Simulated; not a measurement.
Q: Coulomb parameter of the 5d shell of neutral gold in the model configuration [Xe] 4f14 5d9 6s1 6p1, as a second difference U = [E(n + 0.25) + E(n - 0.25) - 2 E(n)] / (0.25)^2 with all orbitals relaxed. "Bare": the charge of the atom changes with n. "Screened": the 6p shell takes up the change at fixed total charge, which measures U(5d,5d) + U(6p,6p) - 2 U(5d,6p). All-electron calculation, scalar-relativistic Kohn-Sham, PBE, spin-unpolarised, spherical densities, finite nucleus; Fermi nuclear charge, rms radius 5.4371 fm. Program: a radial shooting solver on a logarithmic mesh with Libxc functionals. Estimate both.

A: U(bare) = 9.516 eV, U(screened by 6p) = 2.772 eV, against the Slater integral F0(5d,5d) = 16.031 eV with frozen orbitals. The step up makes a negative ion, whose loosely bound charge lowers the bare value.

Cost: 5 timed runs behind this took 0.21 to 0.22 s of wall time each (median 0.21 s), on one thread (processor not recorded).
